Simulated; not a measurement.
Q: These are the eigenvalues of the occupied orbitals of an atom or ion with whole-number occupations (Ry). Calculated with a radial shooting solver on a logarithmic mesh with Libxc functionals: scalar-relativistic Kohn-Sham, PBE, spin-polarised, spherical densities, point nucleus.

| orbital | eigenvalue |
|---|---|
| 1s up | -7662.027 |
| 1s down | -7662.027 |
| 2s up | -1408.268 |
| 2s down | -1408.268 |
| 2p up | -1185.994 |
| 2p down | -1185.994 |
| 3s up | -349.4931 |
| 3s down | -349.4927 |
| 3p up | -287.0817 |
| 3p down | -287.0813 |
| 3d up | -229.3705 |
| 3d down | -229.3701 |
| 4s up | -85.91431 |
| 4s down | -85.91384 |
| 4p up | -65.50404 |
| 4p down | -65.50354 |
| 4d up | -43.75578 |
| 4d down | -43.75521 |
| 4f up | -20.25052 |
| 4f down | -20.24988 |
| 5s up | -18.04155 |
| 5s down | -18.04022 |
| 5p up | -11.95351 |
| 5p down | -11.95163 |
| 5d up | -5.30847 |
| 5d down | -5.30533 |
| 6s up | -2.79521 |
| 6s down | -2.78825 |
| 6p up | -1.44564 |
| 6p down | -1.43201 |
| 7s up | -0.41787 |
| 5f up | -0.03001 |

Which element is it, and in what charge state? The configuration may be excited. Open shells, if any, are filled with parallel spins first.

A: Z = 88, radium, charge 0: Ra in [Rn] 7s1 5f1. The list shows which subshells hold electrons but not how many an open one holds; the 1s level, -3831 hartree, gives Z - s = 87.5 by -(Z - s)^2/2, which with screening and relativity narrows Z to a few neighbours, and the depths of the outer levels then fix element, charge and occupations together.

The run behind this took 0.91 s of wall time on one thread (processor not recorded).
